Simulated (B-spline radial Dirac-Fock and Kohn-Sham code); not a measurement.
# Binding energies of Lr⁶⁸⁺ at several levels of theory

System: Lr⁶⁸⁺ in the configuration 1s2 2s2 2p6 3s2 3p6 3d10 4s2 4p5.

The density-functional columns are spherical, spin-unpolarised Dirac-Kohn-Sham results without Breit or QED terms: −ε is minus the orbital energy of the initial state and ΔSCF the difference of two total energies. The reference in the last column comes from multi-electron Dirac-Fock with separately optimised hole states, Breit and Lamb-shift corrections added in first order. All numbers are from a radial finite-basis atomic code, in eV; a selection of levels is shown. The Kohn-Sham columns are given as differences from the reference. For the 1s level of heavy atoms much of the gap between ΔSCF and the reference is the Breit and QED part, -1108.1 eV here; for other levels the error of the functional can be larger.

```
     level  LDA −ε − DF  LDA ΔSCF − DF  Dirac-Fock
    K (1s)       +134.7        +1121.6    157427.7
   L1 (2s)       -216.9          +11.8     34520.7
L2 (2p1/2)       -115.8         +176.7     33544.6
   M1 (3s)       -153.3          -60.8     12159.0
M2 (3p1/2)       -118.7          -19.4     11726.7
M4 (3d3/2)        -87.2          +12.0      9411.6
M5 (3d5/2)        -92.2           +2.7      9096.0
   N1 (4s)        -48.9           -1.2      5854.5
 N2,3 (4p)        -31.7          +13.6      5267.6
```

Values without a named source are computed, but for edge energies of neutral atoms, which are taken from tables.
